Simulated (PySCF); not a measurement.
Gas-phase equilibrium of 1 mol NH3, 0.14 mol H2 at 1000 K and 1.00 bar, among 8 species (NH, N2, H, H2, N2H2, N, NH3, NH2). Only gases are allowed; each row takes one source of thermochemistry for all species, and Cantera finds the minimum.

Method: PySCF energies plus ideal-gas RRHO corrections (1 bar). 'Table' is the NASA 1993 thermochemical table (part measured, part estimated). † marks an energy on the PBE0/def2-TZVP geometry and frequencies; other levels use their own. CCSD(T) freezes the core. 6-31G* has spherical d functions here. Open shells (unrestricted) among the columns below: H (multiplicity 2); the rest are closed-shell singlets. B3LYP is the form with VWN-RPA correlation. CCSD(T) isn't extrapolated to the basis-set limit. The harmonic model lacks anharmonicity and excited electronic states, which grow with temperature; levels with a mode under 35 cm⁻¹ are left out.

Molecules larger than those listed are left out. Table species left out: N2H4.

Mole fractions:

```csv
thermochemistry,x H2,x N2,x NH3,x H
table,0.77,0.23,0.00019,2.0e-9
B3LYP/def2-TZVP†,0.77,0.23,0.00011,1.8e-9
CCSD(T)/def2-SVP†,0.77,0.23,1.1e-5,9.5e-9
CCSD(T)/def2-TZVPP†,0.77,0.23,8.8e-5,2.8e-9
HF/6-31G*,0.77,0.23,5.9e-6,2.5e-6
PBE0/def2-SVP†,0.77,0.23,0.0013,1.3e-8
LDA/def2-TZVP†,0.72,0.22,0.061,8.3e-10
```
The most sensitive of these is NH3: it spans a factor of 10^4.0 over these rows; at this temperature one factor of ten is RT ln 10 = 19 kJ/mol.
